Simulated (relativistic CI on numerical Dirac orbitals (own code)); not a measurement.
Calculated levels, Db70+

These numbers are calculated, not measured: Dirac-Coulomb-Breit CI, orbitals from a KLI potential per configuration, QED by a radiative potential, unscaled Slater integrals (own radial code, finite nucleus).

Configurations in the expansion (outside the closed core [Ar] 3d10): 4s2 4p5, 4s2 4p4 4d, 4s 4p6, 4s2 4p4 4f, 4s 4p5 4d, 4s 4p5 4f, 4s2 4p3 4d 4f, 4s 4p4 4d2, 4p6 4d, 4p6 4f, 4p5 4d2, 4p4 4d3, 4p4 4d2 4f. Double excitations out of closed p, d and f shells are left out; levels of such configurations are missing from the list, as are those of other unlisted configurations, and high levels can miss mixing partners.

The lowest level is 4s2 4p5 2P°_3/2, with 100 % of that term; Hund's rules for 4s2 4p5 give 2P° with J = 3/2, in agreement.

```csv
No.,Configuration,Term,J,E (Ry),%,Landé g,jj configuration (%)
1,4s2 4p5,2P°,3/2,0.0000,100,1.321,4p3/2^3 (100)
2,4s2 4p4 4d,4D,3/2,19.3190,33,1.180,4p3/2^2 4d3/2 (100)
3,4s2 4p4 4d,4D,5/2,19.7584,33,1.152,4p3/2^2 4d3/2 (99)
4,4s2 4p4 4d,4P,1/2,19.7873,52,1.770,4p3/2^2 4d3/2 (99)
5,4s2 4p4 4d,2F,7/2,19.9011,37,1.097,4p3/2^2 4d3/2 (100)
6,4s2 4p4 4d,2D,3/2,21.0444,66,0.819,4p3/2^2 4d3/2 (99)
7,4s2 4p4 4d,2F,7/2,28.2938,49,1.244,4p3/2^2 4d5/2 (100)
8,4s2 4p4 4d,4F,9/2,28.4240,67,1.249,4p3/2^2 4d5/2 (100)
9,4s2 4p4 4d,2P,1/2,28.9835,62,1.113,4p3/2^2 4d5/2 (99)
10,4s2 4p4 4d,2D,5/2,30.0370,55,1.204,4p3/2^2 4d5/2 (100)
11,4s2 4p4 4d,2P,3/2,30.7701,44,1.205,4p3/2^2 4d5/2 (99)
12,4s2 4p4 4d,2D,5/2,31.2154,63,1.193,4p3/2^2 4d5/2 (98)
13,4s2 4p5,2P°,1/2,46.9016,98,0.642,4p1/2 4p3/2^4 (98)
14,4s2 4p4 4f,2F°,5/2,51.7179,43,0.988,4p3/2^2 4f5/2 (100)
15,4s2 4p4 4f,4D°,3/2,51.9643,39,0.881,4p3/2^2 4f5/2 (99)
16,4s2 4p4 4f,4F°,7/2,52.1548,34,1.074,4p3/2^2 4f5/2 (96)
17,4s2 4p4 4f,2G°,9/2,52.2645,38,1.062,4p3/2^2 4f5/2 (100)
18,4s2 4p4 4f,4D°,1/2,52.2766,66,0.217,4p3/2^2 4f5/2 (98)
19,4s2 4p4 4f,2F°,5/2,53.4393,61,0.893,4p3/2^2 4f5/2 (96)
20,4s2 4p4 4f,2G°,9/2,54.7292,49,1.189,4p3/2^2 4f7/2 (100)
21,4s2 4p4 4f,4G°,11/2,54.8359,67,1.202,4p3/2^2 4f7/2 (100)
22,4s2 4p4 4f,2D°,3/2,55.2464,51,1.009,4p3/2^2 4f7/2 (99)
23,4s2 4p4 4f,2F°,7/2,55.5140,62,1.134,4p3/2^2 4f7/2 (97)
24,4s2 4p4 4f,2D°,5/2,55.8127,48,1.094,4p3/2^2 4f7/2 (96)
25,4s2 4p4 4f,2F°,7/2,56.3692,61,1.140,4p3/2^2 4f7/2 (100)
26,4s 4p6,2S,1/2,61.7440,88,1.976,4s (88)
27,4s2 4p4 4d,4D,1/2,65.6562,80,0.185,4p1/2 4p3/2^3 4d3/2 (98)
28,4s2 4p4 4d,4F,3/2,66.2685,36,0.904,4p1/2 4p3/2^3 4d3/2 (98)
29,4s2 4p4 4d,4F,5/2,66.6346,49,0.973,4p1/2 4p3/2^3 4d3/2 (99)
30,4s2 4p4 4d,2G,7/2,66.7312,59,0.995,4p1/2 4p3/2^3 4d3/2 (99)
31,4s2 4p4 4d,2D,5/2,68.7262,43,1.117,4p1/2 4p3/2^3 4d3/2 (98)
32,4s2 4p4 4d,2P,3/2,68.8638,36,1.200,4p1/2 4p3/2^3 4d3/2 (97)
33,4s2 4p4 4d,2P,1/2,69.0373,33,1.712,4p1/2 4p3/2^3 4d3/2 (88)
34,4s2 4p3 4d 4f,4I,9/2,70.9128,28,0.900,4p3/2 4d3/2 4f5/2 (99)
35,4s2 4p3 4d 4f,4H,7/2,71.1512,33,0.863,4p3/2 4d3/2 4f5/2 (99)
36,4s2 4p3 4d 4f,4G,5/2,71.7238,49,0.620,4p3/2 4d3/2 4f5/2 (99)
37,4s2 4p3 4d 4f,2D,3/2,71.7885,25,0.936,4p3/2 4d3/2 4f5/2 (99)
38,4s2 4p3 4d 4f,4D,1/2,71.8040,43,0.372,4p3/2 4d3/2 4f5/2 (98)
39,4s2 4p3 4d 4f,2I,11/2,71.8055,26,0.981,4p3/2 4d3/2 4f5/2 (97)
40,4s2 4p3 4d 4f,2F,5/2,71.8158,24,0.986,4p3/2 4d3/2 4f5/2 (99)
41,4s2 4p3 4d 4f,2G,7/2,72.1230,24,1.012,4p3/2 4d3/2 4f5/2 (98)
42,4s2 4p3 4d 4f,4G,5/2,72.6825,29,0.874,4p3/2 4d3/2 4f5/2 (98)
43,4s2 4p3 4d 4f,4G,7/2,72.6879,24,0.945,4p3/2 4d3/2 4f5/2 (96)
44,4s2 4p3 4d 4f,4F,3/2,72.8899,43,0.597,4p3/2 4d3/2 4f5/2 (97)
45,4s2 4p3 4d 4f,2H,9/2,73.0059,25,1.013,4p3/2 4d3/2 4f5/2 (96)
```

Energies count from the lowest computed level; ° marks odd parity. Filled j subshells are mostly left out of the jj labels.

The mean weight of the leading LS term, summed over parents, in these 45 levels is 48 %, and that of the leading jj configuration (from the same eigenvectors) 98 %, so jj coupling describes them better and the LS labels are nominal.

At this charge energies of transitions that change n are usually good to better than 1 %, and those within a shell (Δn = 0) to a few per cent.

LS names give the leading component of a level, which can be under half, so a name can repeat, a term be missing and a line seem to break the LS rules.

The run behind this took 2.5 s on one thread of Arm Neoverse N1. The host was shared, so the time is rough.
